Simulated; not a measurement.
The same ligand exchange along the group B, Al, Ga, In.

Calculated with an electronic-structure code (gas phase, PBE0-D4/def2-TZVP geometries, no zero-point term in ΔE). CCSD(T)/CBS adds triple-zeta CCSD(T) − MP2 to the extrapolated MP2 energy (def2 sets, frozen cores). This one scheme is used for every species. def2 core potentials past Kr. For Ga, In, Se outer-core shells are correlated without core-valence functions, which leaves a few kJ/mol of doubt a bond. Scalar relativity is left out up to krypton. One conformer a species, not always the lowest.

Q: Order these by ΔE at CCSD(T)/CBS, lowest first. (Estimate.)
A. `C=CB(F)F` + H₂Se → `FB(F)[SeH]` + `C=C`
B. `C=[CH][In]([F])[F]` + H₂Se → `[F][In]([F])[SeH]` + `C=C`
C. `C=[CH][Ga]([F])[F]` + H₂Se → `[F][Ga]([F])[SeH]` + `C=C`

A: B (-110.7 kJ/mol), C (-90.3 kJ/mol), A (-29.1 kJ/mol).

Largest T1 diagnostic: 0.016, for `C=[CH][In]([F])[F]`.

Wall-clock times of runs on species here: PBE0-D4/def2-TZVP vibrational analysis (8 runs), 4.5 s to 2.5 min each. They ran on 2 to 4 threads of AMD EPYC 7R13 or Intel Xeon 6975P-C (where recorded). Some shared hosts; development build.
